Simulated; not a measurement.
Kinetic energies: the exact non-interacting value of the Kohn-Sham orbitals and orbital-free approximations, in hartree. Species: Fr4+ [Hg] 6p3; P4+ [Ne] 3s1. Calculated with a radial shooting solver on a logarithmic mesh with Libxc functionals: non-relativistic Kohn-Sham, exchange-only PBE, spin-polarised, spherical densities, point nucleus. Every spin shell is full or empty, so the densities are truly spherical. Functionals are evaluated on that one density, not self-consistently.

| functional | Fr4+ | P4+ |
|---|---|---|
| exact | 22470.9 | 336.600 |
| Thomas-Fermi | 21465 | 311.67 |
| von Weizsacker | 7734.9 | 211.71 |
| TF + vW | 29199 | 523.38 |
| TF + vW/9 | 22324 | 335.19 |
| TF + vW/5 | 23012 | 354.01 |
| LC94 | 22480 | 337.39 |
| APBEK | 22485 | 337.81 |
| revAPBEK | 22514 | 339.10 |
| Thakkar | 22294 | 336.79 |
| Pearson | 22292 | 331.18 |
| LKT | 25939 | 444.88 |
| DePristo-Kress | 22429 | 337.16 |
| Ernzerhof | 22369 | 337.70 |

Cost: of two timed runs behind this, the shorter took 0.19 s of wall time and the longer 0.5 s, on one thread (processor not recorded).
